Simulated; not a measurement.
These are the eigenvalues of the occupied orbitals of an atom or ion with whole-number occupations (eV). Calculated with a radial shooting solver on a logarithmic mesh with Libxc functionals: non-relativistic Kohn-Sham, LDA (Slater exchange, Perdew-Wang correlation), spin-unpolarised, spherical densities, point nucleus.

| orbital | eigenvalue |
|---|---|
| 1s | -128113.9 |
| 2s | -27597.18 |
| 2p | -27019.62 |
| 3s | -11014.34 |
| 3p | -10761.72 |
| 3d | -10329.63 |

Which element is it, and in what charge state? The configuration may be excited.

Answer. Z = 101, mendelevium, charge +78: Md78+ in [Ar] 3d5. The list shows which subshells hold electrons but not how many an open one holds; the 1s level, -4708.1 hartree, gives Z - s = 97.0 by -(Z - s)^2/2, which with screening narrows Z to a few neighbours, and the depths of the outer levels then fix element, charge and occupations together.

The run behind this needed 0.05 s on one thread (processor not recorded).
